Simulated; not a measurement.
Neutral moscovium, configuration [Rn] 5f14 6d10 7s2 7p3 (a chosen configuration; the ground configuration is not known).

Calculated with a radial shooting solver on a logarithmic mesh with Libxc functionals: scalar-relativistic Kohn-Sham, r2SCAN, spin-polarised, spherical densities, finite nucleus; open shells are filled with parallel spins first (spin-orbit coupling, left out, can overturn this in heavy ions); meta-GGA in the generalised Kohn-Sham scheme; Fermi nuclear charge, rms radius 6.1 fm (estimated from 0.836 A^(1/3) + 0.57 fm).

Energy parts (hartree):
total: -50433.2695
kinetic: 68448.9726
electron-nucleus: -135919.9503
Hartree: 17755.3807
exchange-correlation: -717.6725

Orbitals (lengths in bohr, moments of r in powers of bohr; r(max) is where P^2 peaks):
orbital,occ.,eigenvalue (hartree),<1/r>,r(max)
1s up,1,-7609.175,201.3,0.004875
1s down,1,-7609.174,201.3,0.004875
2s up,1,-1572.313,47.51,0.03245
2s down,1,-1572.313,47.51,0.03245
2p up,3,-1156.862,32.57,0.03069
2p down,3,-1156.862,32.57,0.03069
3s up,1,-425.1769,16.78,0.09454
3s down,1,-425.1765,16.78,0.09454
3p up,3,-314.5845,12.77,0.1041
3p down,3,-314.5841,12.77,0.1041
3d up,5,-251.1068,11.41,0.08667
3d down,5,-251.1064,11.41,0.08667
4s up,1,-123.6696,7.300,0.2100
4s down,1,-123.6688,7.300,0.2100
4p up,3,-87.88609,5.832,0.2374
4p down,3,-87.88541,5.832,0.2374
4d up,5,-63.67034,5.194,0.2405
4d down,5,-63.66960,5.194,0.2405
4f up,7,-41.73787,4.817,0.2025
4f down,7,-41.73715,4.817,0.2025
5s up,1,-33.14231,3.450,0.4181
5s down,1,-33.14019,3.449,0.4181
5p up,3,-21.23985,2.789,0.4821
5p down,3,-21.23832,2.789,0.4821
5d up,5,-12.30547,2.392,0.5288
5d down,5,-12.30370,2.392,0.5288
6s up,1,-6.55998,1.602,0.8191
6s down,1,-6.55480,1.601,0.8191
5f up,7,-4.16576,1.973,0.5761
5f down,7,-4.16319,1.973,0.5761
6p up,3,-3.21591,1.225,0.9950
6p down,3,-3.21467,1.225,0.9956
6d up,5,-0.81733,0.8770,1.252
6d down,5,-0.80688,0.8881,1.250
7s up,1,-0.71569,0.6162,1.827
7s down,1,-0.66065,0.6431,1.792
7p up,3,-0.18879,0.3908,2.653

The highest occupied level is 7p up at -5.137 eV. Spin moment in Bohr magnetons: 3. The spin density at the nucleus is -359.1 e/bohr^3 (1s -7.5, 2s 4.7, 3s 3.4, 4s 1.5, 5s 3.4, 6s 9.3, 7s -373.9). The density falls to 0.001 e/bohr^3 at r = 4.87 bohr. Summed over all electrons, <r^2> = 93.91 bohr^2, which gives a Langevin (diamagnetic) susceptibility term of -74.4 x 10^-6 cm^3/mol.

Run time: the calculation behind this took 0.32 s (wall time) on one thread (processor not recorded).
